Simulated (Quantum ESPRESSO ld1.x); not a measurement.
Results of a calculation; reference values are marked as such.
Md III, 99 electrons, occupied as [Rn] 5f13. Level of theory: Dirac Kohn-Sham, revPBE, spin-unpolarised, spherical densities, point nucleus; open shells are shared between the two j in proportion to 2j + 1 (ld1.x of Quantum ESPRESSO 7.5).

Normalised radial functions P(r) = r R(r) (large component), r in bohr:

r	5p3/2	6p1/2
0.0007715	0.0028	0.0160
0.001037	0.0048	0.0202
0.001395	0.0082	0.0258
0.001875	0.0138	0.0332
0.002521	0.0232	0.0432
0.003362	0.0379	0.0561
0.004521	0.0618	0.0736
0.006078	0.0987	0.0962
0.008171	0.1528	0.1241
0.01099	0.2269	0.1553
0.01465	0.3151	0.1831
0.0197	0.4055	0.1968
0.02649	0.4560	0.1756
0.03561	0.4020	0.0977
0.04788	0.1796	-0.0423
0.06437	-0.2009	-0.2007
0.08585	-0.5523	-0.2686
0.1154	-0.5643	-0.1337
0.1552	-0.0193	0.1772
0.2086	0.7150	0.3733
0.2805	0.7859	0.1394
0.3771	-0.1505	-0.3676
0.503	-1.2249	-0.5179
0.6763	-1.4557	0.0041
0.9093	-0.8797	0.7304
1.222	-0.2999	1.0137
1.644	-0.0559	0.7846
2.21	-0.0051	0.3922
2.947	-0.0002	0.1298
3.963	0.0000	0.0248
5.327	0.0000	0.0023

5p3/2: eigenvalue -282.01 eV, 3 radial nodes at r = 0.0556, 0.156, 0.364 bohr, <r> = 0.655 bohr, 90 % of the charge inside 0.930 bohr. 6p1/2: eigenvalue -52.328 eV, 4 radial nodes at r = 0.0442, 0.132, 0.305, 0.675 bohr, <r> = 1.37 bohr, 90 % of the charge inside 1.98 bohr.

The calculation behind this took 1.9 s (wall time) on one thread (processor not recorded).
